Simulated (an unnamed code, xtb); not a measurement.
Energy difference R1 + 2 R2 → P1, each structure at its B3LYP-D3(BJ)/def2-SVP stationary point, reached from a drawn start (curvature not checked).
R1, H6O9Si3 (SMILES O[Si]1(O)O[Si](O)(O)O[Si](O)(O)O1) (charge 0, multiplicity 1):
```xyz
18

O      2.10656    -1.95346     0.80814
Si     1.49126    -0.85342    -0.25279
O      2.44641    -0.65208    -1.57998
O      0.01195    -1.31113    -0.82578
Si    -1.47788    -0.61604    -0.67276
O     -2.42464    -1.73849     0.07424
O     -2.08741    -0.14241    -2.12824
O     -1.33056     0.76149     0.22549
Si    -0.01344     1.46949     0.92554
O     -0.33874     1.53076     2.53945
O      0.29778     2.95571     0.28634
O      1.31858     0.54966     0.60027
H      2.18776    -2.85674     0.48025
H      3.32919    -0.30040    -1.41552
H     -3.31336    -1.44993     0.31288
H     -2.15399    -0.82932    -2.80185
H      0.37772     1.84569     3.10294
H     -0.42720     3.59071     0.32129
```
P1, F2H8O9Si3 (SMILES F.F.O[Si]1(O)O[Si](O)(O)O[Si](O)(O)O1) (charge 0, multiplicity 1):
```xyz
22

O      2.4449    -1.4411    -0.2048
Si     1.3016    -0.3416    -0.5186
O      1.3962     0.2548    -2.0626
O     -0.2478    -1.0144    -0.5049
Si    -1.5937    -0.0161    -0.7778
O     -2.9626    -0.7887    -0.3410
O     -1.6038     0.3672    -2.3713
O     -1.3549     1.2633     0.2286
Si     0.0147     1.9707     0.8542
O     -0.2023     2.2968     2.4463
O      0.3971     3.3653     0.0829
O      1.2494     0.9044     0.5616
H      2.3693    -1.8634     0.6783
H      2.1209     0.8622    -2.2573
H     -3.4371    -1.2663    -1.0314
H     -0.7121     0.4651    -2.7447
H     -0.6208     1.6209     2.9919
H     -0.0469     4.1657     0.3859
F     -0.3855    -3.1808     0.7084
H     -0.4140    -2.3811     0.1552
F      1.5247    -2.4187     2.0717
H      0.7625    -2.8239     1.6495
```
R2, HF (SMILES F) (charge 0, multiplicity 1):
```
atom   x (Å)   y (Å)    z (Å)
----  ------  ------  -------
F     0.0000  0.0000   0.4624
H     0.0000  0.0000  -0.4624
```

P less R. No zero-point or thermal terms. One arrangement of each flexible species, with no search for the lowest. No counterpoise correction.

Run with the unnamed code (Gaussian orbitals); xtb for the GFN methods. No computed number here is a measurement.

Question: One of these levels gives -22.70 kcal/mol for the reaction energy. Which?
A. PBE0/def2-TZVPP
B. PBE/def2-TZVPP
C. B3LYP/def2-TZVPP
D. GFN1-xTB

Answer: B, PBE/def2-TZVPP. The others give -24.66 (GFN1-xTB), -18.37 (B3LYP/def2-TZVPP), -20.51 (PBE0/def2-TZVPP)

The unnamed code is a first-principles code.
